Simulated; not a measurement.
Problem. Species: Pa38+. Configuration: [Kr] 4d10 4f7. Calculated with a radial shooting solver on a logarithmic mesh with Libxc functionals: scalar-relativistic Kohn-Sham, exchange-only LDA, spin-polarised, spherical densities, point nucleus; open shells are filled with parallel spins first (spin-orbit coupling, left out, can overturn this in heavy ions). Some entries of the table are withheld. Estimate them.

orbital  occ.  eigenvalue (hartree)  <r^2> (bohr^2)
1s down     1             -4204.578       0.0002697
1s up       1             -4204.577       0.0002697
2s up       1             -825.7430        0.004036
2s down     1             -825.7190        0.004036
2p up       3             -697.1904        0.003591
2p down     3             -697.1693        0.003591
3s up       1             -246.4975         0.02572
3s down     1             -246.0985         0.02567
3p up       3             -210.6608         0.02741
3p down     3             -210.2436         0.02735
3d up       5             -179.2888         0.02275
3d down     5             -178.9588         0.02267
4s up       1             -97.58809          0.1118
4s down     1             -97.02563          0.1121
4p up       3                   (1)             (2)
4p down     3                   (3)             (4)
4d up       5             -73.11467          0.1316
4d down     5             -72.59460          0.1322
4f up       7             -60.87818             (5)
4f down     0             -60.28172             (6)

Solution. 
(1) 4p up eigenvalue (hartree): -85.28177
(2) 4p up <r^2> (bohr^2): 0.1267
(3) 4p down eigenvalue (hartree): -84.75562
(4) 4p down <r^2> (bohr^2): 0.1271
(5) 4f up <r^2> (bohr^2): 0.1169
(6) 4f down <r^2> (bohr^2): 0.1178

Time and hardware: the run behind this needed 0.23 s of wall time on one thread (processor not recorded).
